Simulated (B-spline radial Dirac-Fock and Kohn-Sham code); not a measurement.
EELS cross sections of the Rn M2 (3p1/2) edge

System: the free radon atom in the configuration [Xe] 4f14 5d10 6s2 6p6. Model: the first Born approximation with generalised oscillator strengths from a Dirac-Hartree-Slater potential (longitudinal and transverse terms; continuum final states only, so no white lines or fine structure). Program: a B-spline atomic structure program. The edge is taken at 4159.0 eV (tabulated value).

Edge shape dσ/dE in barn per eV:

| E − edge (eV) | 120 kV, 5 mrad | 200 kV, 5 mrad | 300 kV, 20 mrad |
| --- | --- | --- | --- |
| 1 | 0.00246 | 0.00448 | 0.0453 |
| 3 | 0.00284 | 0.00515 | 0.0522 |
| 6 | 0.00294 | 0.00531 | 0.0550 |
| 10 | 0.00317 | 0.00554 | 0.0631 |
| 15 | 0.00300 | 0.00523 | 0.0598 |
| 20 | 0.00280 | 0.00493 | 0.0553 |
| 30 | 0.00270 | 0.00478 | 0.0530 |
| 40 | 0.00269 | 0.00477 | 0.0527 |
| 50 | 0.00268 | 0.00476 | 0.0524 |
| 65 | 0.00265 | 0.00470 | 0.0518 |
| 80 | 0.00260 | 0.00462 | 0.0510 |
| 100 | 0.00254 | 0.00453 | 0.0502 |
| 125 | 0.00249 | 0.00444 | 0.0494 |
| 150 | 0.00243 | 0.00434 | 0.0485 |
| 200 | 0.00232 | 0.00413 | 0.0467 |
| 250 | 0.00221 | 0.00395 | 0.0451 |
| 300 | 0.00211 | 0.00376 | 0.0435 |

For the first setting the maximum lies 10 eV above the edge. The intensity 300 eV above the edge is 66 % of the maximum.

Values without a named source are computed, but for edge energies of neutral atoms, which are taken from tables.
